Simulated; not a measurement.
**Four-centre ligand exchange**

Start structure (CH₆BF₂N, closed shell), relaxed at PBE0-D4/def2-TZVP:

B1  (0.510, -0.328, -0.285)
C2  (-0.998, -0.600, -0.726)
F3  (1.314, 0.261, -1.249)
F4  (1.145, -1.387, 0.345)
H5  (0.129, 1.721, 0.599)
N6  (0.521, 0.846, 0.930)
H7  (-1.487, 0.289, -1.138)
H8  (-1.618, -0.982, 0.091)
H9  (-1.008, -1.360, -1.512)
H10  (1.489, 1.004, 1.200)
H11  (0.003, 0.536, 1.745)
(Å)

The step: CH₃BF₂ ([CH3][B]([F])[F]) + NH₃ → BNH₂F₂ ([NH2][B]([F])[F]) + CH₄; bonds formed: C2–H5; dative contacts that become bonds: B1–N6; bonds broken: B1–C2, H5–N6. Program: an electronic-structure code. Basis: def2-TZVPP and def2-QZVPP. Cores are frozen in the correlated methods. Extrapolation: Hartree–Fock as exp(−7.88 √X), correlation as X^−2.97. Energies below are by CCSD(T) at an estimated basis limit (MP2 extrapolated from triple and quadruple zeta, plus CCSD(T) − MP2 in triple zeta).

Task: What are the electronic barrier and the energy of the step, from the start structure to the end structure? (An estimate is asked for; the value comes from the calculation.)

Result: Computed: Barrier 198.9 kJ/mol; step energy -42.5 kJ/mol (downhill); reverse barrier, their difference, 241.4 kJ/mol. Barrier and step energy count from the start structure, the reverse barrier from the end structure.

The saddle point: One imaginary mode of 1468i cm⁻¹.
```csv
pair,start (Å),saddle (Å),end (Å)
B1–N6,1.69,1.56,1.39
C2–H5,2.90,1.38,1.09
B1–C2,1.59,1.85,3.53
H5–N6,1.01,1.33,3.14
```

Zero-point energy (harmonic, PBE0-D4): ZPE is 226.7 kJ/mol at the start and 210.3 kJ/mol at the saddle, so the barrier goes from 198.9 to 182.5 kJ/mol.

First-order rate constant out of the start structure at 298 K by transition-state theory, with harmonic vibrational free energies alone and no tunnelling: ΔA‡ = 183.1 kJ/mol, so k = (kB T/h) exp(−ΔA‡/kB T) ≈ 10^-19 s⁻¹ (an order of magnitude at best: rotation, the number of equivalent paths and anharmonicity are left out).

The T1 diagnostic stays at or below 0.011. The end structure is not quite a true minimum (one mode of 44i cm⁻¹).

The step is the kind of exchange with an N–H group that builds nitride films in atomic layer and chemical vapour deposition.

Labels in which every atom is bracketed show which atoms are joined, not bond orders.

For scale, one of the runs: CCSD(T)/def2-TZVPP, 239 basis functions, launched by `dft run in.yaml --threads 4 --pin off --events-out ev --progress --plain --max-ram 9574MiB`. The run took 4.7 min on 4 CPU threads of an AMD EPYC (shared host), with 5 GiB of host memory at its peak.
